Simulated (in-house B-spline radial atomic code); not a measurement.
Orbital energies and mean radii along the 107-electron series, configuration [Rn] 5f14 6d5 7s2. The effective charge is n√(-2ε), a non-relativistic measure. Computed with a radial B-spline atomic code at the basis-set limit: non-relativistic Hartree-Fock, average of the configuration, point nuclei.

For ions that NIST doesn't list, the configuration is carried over from the isoelectronic series.

This level leaves out relativity, spin-orbit splitting included, which matters for heavy ions.

```csv
ion,Z,energy of 5d (Eh),mean radius of 5d (bohr),energy of 6p (Eh),mean radius of 6p (bohr),energy of 5f (Eh),mean radius of 5f (bohr),energy of 5p (Eh),mean radius of 5p (bohr),effective charge of 5d
Bh,107,-8.9271,0.65566,-1.7805,1.4468,-2.454,0.78354,-14.041,0.61269,21.127
Hs+,108,-9.8321,0.64328,-2.2762,1.396,-3.1663,0.75851,-15.065,0.60291,22.172
Mt2+,109,-10.823,0.63132,-2.8386,1.3483,-3.9639,0.73542,-16.176,0.5934,23.262
Ds3+,110,-11.884,0.61977,-3.4544,1.3039,-4.8325,0.71403,-17.358,0.58415,24.377
Rg4+,111,-13.01,0.6086,-4.1168,1.2627,-5.7649,0.69414,-18.606,0.57515,25.505
Cn5+,112,-14.195,0.5978,-4.8219,1.2244,-6.7565,0.67556,-19.914,0.56639,26.641
Fl7+,114,-16.731,0.57726,-6.3503,1.1555,-8.9056,0.6418,-22.697,0.54958,28.923
Mc8+,115,-18.078,0.56748,-7.1703,1.1244,-10.059,0.62639,-24.168,0.54151,30.065
Lv9+,116,-19.475,0.55803,-8.026,1.0953,-11.263,0.61183,-25.69,0.53365,31.205
Ts10+,117,-20.921,0.54887,-8.9164,1.0679,-12.517,0.59805,-27.263,0.52601,32.343
Og11+,118,-22.416,0.54001,-9.8409,1.0421,-13.819,0.58497,-28.884,0.51856,33.479
```

How does the screening of 5d change?

Z less the effective charge goes from 85.87 at Z = 107 to 84.52 at Z = 118.

Run times: 11 timed runs behind this took 0.11 to 0.18 s of wall time each (median 0.14 s), on one thread (processor not recorded).
